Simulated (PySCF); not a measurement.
Dipole moment (D) of eight compounds of closed-shell metals: PBE beside B3LYP, computed with PySCF for isolated molecules in the bases named; differences from unrounded values. The eight are the first of their class met in an unordered collection, after screening for sound electronic states; none was chosen by its value, except that the dipole had to exceed 0.05 D. Each molecule has one DFT geometry for both levels.

| molecule | basis | B3LYP | PBE | difference |
|---|---|---|---|---|
| Ga(Br)2(OH) (Br2GaHO), SMILES [OH][Ga]([Br])[Br] | def2-TZVP | 1.31 | 1.29 | -0.02 |
| Al(Me)2(SMe) (C3H9AlS), SMILES C[S][Al]([CH3])[CH3] | def2-TZVP | 1.64 | 1.61 | -0.03 |
| Al(H)(NHMe)2 (C2H9AlN2), SMILES C[NH][AlH][NH]C | def2-TZVP | 1.08 | 1.16 | 0.07 |
| Al(Cl)(OH)2(OH2) (AlClH₄O₃), SMILES O.[Cl][Al]([OH])[OH] (of its parts, which are bonded in the computed structure), neutral, multiplicity 1 | def2-TZVP | 2.83 | 2.85 | 0.03 |
| AlClH4O2Si, SMILES [OH][Al]([OH])[SiH2]Cl | def2-TZVP | 0.97 | 0.97 | -0.01 |
| Ga(H)(Cl)2(SH2) (Cl2GaH3S), SMILES S.[Cl][GaH][Cl] (of its parts, which are bonded in the computed structure), neutral, multiplicity 1 | def2-TZVP | 3.74 | 3.67 | -0.06 |
| Ga(H)(OH)2(OH2) (GaH5O3), SMILES O.[OH][GaH][OH] (of its parts, which are bonded in the computed structure), neutral, multiplicity 1 | def2-TZVP | 0.97 | 0.85 | -0.12 |
| Al(F)(NHMe)(OH) (CH₅AlFNO), SMILES [OH][Al]([NH]C)[F] | def2-TZVP | 0.83 | 0.86 | 0.03 |

PBE lies below B3LYP in 5 and above it in 3 of the eight; the mean signed difference is -0.01 and the largest -0.12 D.
